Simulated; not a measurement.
Isolated molecules relaxed with PBE0-D4/def2-TZVP; ΔE leaves out vibrations. CBS: MP2 limit from def2 TZ/QZ plus the TZ coupled-cluster correction, frozen cores. Functionals use def2-TZVPP. For Br outer-core shells are correlated without core-valence functions, which leaves a few kJ/mol of doubt a bond. Scalar relativity is left out up to krypton. Each species was taken in one conformer, which may not be the lowest.

Reaction (redistribution): `C[SiH2][SiH2]Br` + `B[Si](F)(F)F` → `B[SiH2]Br` + `C[SiH2][Si](F)(F)F`

Q: Is it downhill or uphill in electronic energy at CCSD(T)/CBS, and by how much? (An estimate is asked.)

A: the program gave: Uphill: ΔE = +5.9 kJ/mol.

Q: What do these levels give: PBE0, HF/def2-TZVPP, SCS-MP2/def2-TZVPP, CCSD/def2-TZVPP, CCSD(T)/def2-TZVPP, CCSD/CBS(def2)? (Estimate.)

A: the program gave: PBE0 2.2, HF/def2-TZVPP 5.7, SCS-MP2/def2-TZVPP 7.0, CCSD/def2-TZVPP 6.0, CCSD(T)/def2-TZVPP 6.0, CCSD/CBS(def2) 5.8 kJ/mol.

Largest T1 diagnostic among the species: 0.012.

Wall-clock times of runs on species here: CCSD(T)/def2-TZVPP single point (4 runs), 51 s to 4.2 min each. They ran on 2 to 4 threads of Arm Neoverse V1 or Arm Neoverse V2 (where recorded). Some shared hosts; development build.
